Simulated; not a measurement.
Candidate structures and what became of them. [BH3]+. Multiplicity 2 throughout.

Atoms are numbered as in this geometry, which each start damages in one way:

```xyz
4

B      0.0000     0.0000     0.0000
H     -1.1258    -0.0901    -0.2646
H      0.4260    -0.5613     0.9215
H      0.6998     0.6514    -0.6568
```
Charge +1, spin multiplicity 2.

Method: PBE/def2-TZVP, unrestricted.

```tsv
	start	first stationary point	final structure	point group	ΔE (kcal/mol)
A	bond B1-H3 stretched by 1.4 A	first-order saddle (C2v; mode on H; against the end: B–H 1.20/1.39 against 1.18/1.28 Å; sorted bond angles differing by up to 49°, perhaps another electronic state)	same bonds	C2v	0.0
B	every atom displaced at random, sigma 0.30 A	minimum	same bonds	C2v	0.0
C	every atom displaced at random, sigma 0.40 A	minimum	same bonds	C2v	0.0
D	every atom displaced at random, sigma 0.10 A	minimum	same bonds	C2v	0.0
E	every atom displaced at random, sigma 0.20 A	minimum	same bonds	C2v	0.0
```

A symmetric start tends to keep its symmetry and may stop on a saddle point; such points were followed down their imaginary modes. ΔE is the electronic energy of the final structure above the lowest one found. Bonds are judged by distance (1.2 times the sum of covalent radii, 1.32 for bridging hydrogen, 1.5 where pieces are held stiffly; atoms across a flat four-ring of two O, N, S or halogen bridges, and doubly bridged s-block atoms, are not joined). These are local relaxations, not a global search.
